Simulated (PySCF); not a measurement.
## What each rung costs, and what it gives

Saddle point of CH$_{4}$BFS, singlet (CH₄BFS ([CH3][B]([F])[SH]) → CH₃BS ([CH3][B][S]) + HF; bonds formed: F2–H4; bonds broken: B1–F2, S3–H4), PBE0-D4/def2-TZVP structure:

B1  (0.306, -0.278, -0.338)
F2  (-1.051, -0.124, -1.361)
S3  (1.327, -1.161, -1.352)
H4  (-0.347, -0.673, -1.922)
C5  (0.004, 0.425, 0.993)
H6  (-0.223, 1.482, 0.831)
H7  (-0.869, -0.022, 1.477)
H8  (0.854, 0.351, 1.672)
(Å)

Barriers are electronic and count from the start structure reached by relaxing down the imaginary mode.

Computed with PySCF 2.14 with density fitting (its default auxiliary sets; JK sets also for MP2 and CCSD(T)) (basis: as named in each row); correlated methods freeze the cores. B3LYP uses VWN-RPA correlation. Extrapolation: Hartree–Fock as exp(−7.88 √X), correlation as X^−2.97.

Times are rough, for one single point on 4 threads of a shared host (Oxide Virtual Turin-like).

The estimate by CCSD(T) at an estimated basis limit (MP2 extrapolated from triple and quadruple zeta, plus CCSD(T) − MP2 in triple zeta) is 217.6 kJ/mol.

| method | basis | time (s) | barrier (kJ/mol) | method less estimate |
| --- | --- | --- | --- | --- |
| HF | STO-3G | 1 | 373.9 | 156.3 |
| MP2 | def2-QZVPP | 3 | 209.8 | -7.8 |
| B3LYP-D4 | 6-31G | 4 | 205.7 | -11.9 |
| PBE0-D4 | def2-SVP | 4 | 216.0 | -1.6 |
| PBE-D4 | def2-SVP | 6 | 197.4 | -20.1 |
| PBE0-D4 | def2-TZVPP | 8 | 213.9 | -3.7 |
| SPW92 | def2-TZVPP | 8 | 185.1 | -32.4 |
| CCSD(T) | def2-SVP | 9 | 230.5 | 12.9 |
| BHLYP-D4 | def2-TZVPP | 9 | 241.9 | 24.4 |
| B3LYP-D4 | def2-TZVPP | 9 | 219.3 | 1.8 |
| PBE-D4 | def2-TZVPP | 11 | 194.4 | -23.1 |
| r2SCAN-D4 | def2-TZVPP | 18 | 209.2 | -8.4 |
| CCSD(T) | def2-TZVPP | 200 | 221.0 | 3.4 |
| wB97M-V | def2-TZVPP | 230 | 216.3 | -1.2 |

All methods are single points on the PBE0-D4 structures.

The T1 diagnostic stays at or below 0.016.

Labels in which every atom is bracketed show which atoms are joined, not bond orders.
